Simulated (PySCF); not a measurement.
# Stationary points of CuH2

Method: TPSS in PySCF with Cu def2-TZVP, H def2-TZVP; no relativity; density-fitted integrals.

Relaxations began from a few typed shapes; open shells are unrestricted. The search is not exhaustive: other isomers or separated fragments can lie lower, and high-lying points may rest on an excited occupation.

(1) Which is the lowest minimum found?
A. doublet C2v: Cu–H 1.526 Å (×2); H–Cu–H 123.0°
B. doublet D∞h: Cu–H 1.534 Å (×2); H–Cu–H 180.0°

## Answers

(1) A. The others lie at 36.6 (doublet D∞h) kJ/mol above it.

Starts that fell apart ended at -39 kJ/mol on the same scale (coarser grid).

Formally Cu is in oxidation state +2, d9, with 1 unpaired electron. The Mulliken spin on Cu is 0.33, so most of the spin sits on the ligands and the formal count fails. The polar-tensor charge on Cu, 0.37, is far below the formal one.

For the lowest minimum: with open d or f shells other occupations or spin states may lie lower.

Run times: 3 timed runs behind this (inputs of 3 atoms) needed 9.4 to 64 s of wall time each, on 4 threads (processor not recorded).
